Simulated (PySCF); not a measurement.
CH8N2Si3, SMILES N[Si@@H]1N=C([SiH3])[SiH2]1.

The structure is a stationary point at B3LYP-D3(BJ)/def2-SVP. The structure was generated by enumeration; whether it is a known compound was not checked. Other conformers were not sampled.

Two levels are set side by side: TDDFT-PBE/def2-SVPD (PySCF) and TDDFT-M06-2X/def2-SVPD (PySCF). Vertical, same geometry. The lowest singlet is HOMO→LUMO 99 % with PBE and HOMO→LUMO 95 % with the other functional; states are paired by order. Differences are taken from unrounded values.

```
quantity                              TDDFT-PBE
------------------------------------  ---------
lowest singlet excitation (eV)             2.87
lowest triplet excitation (TDA) (eV)       2.25
```

**Question.** These are the TDDFT-PBE values. What does TDDFT-M06-2X give? (The exact figures need the calculation; the answer reports its results.)

**Answer.** 
```csv
quantity,TDDFT-M06-2X,TDDFT-PBE minus TDDFT-M06-2X
lowest singlet excitation (eV),2.76,0.11
lowest triplet excitation (TDA) (eV),2.32,-0.07
```

Rough cost on one machine, each run with all the roots and properties that it gave: TDDFT-M06-2X against TDDFT-PBE about 10 times.
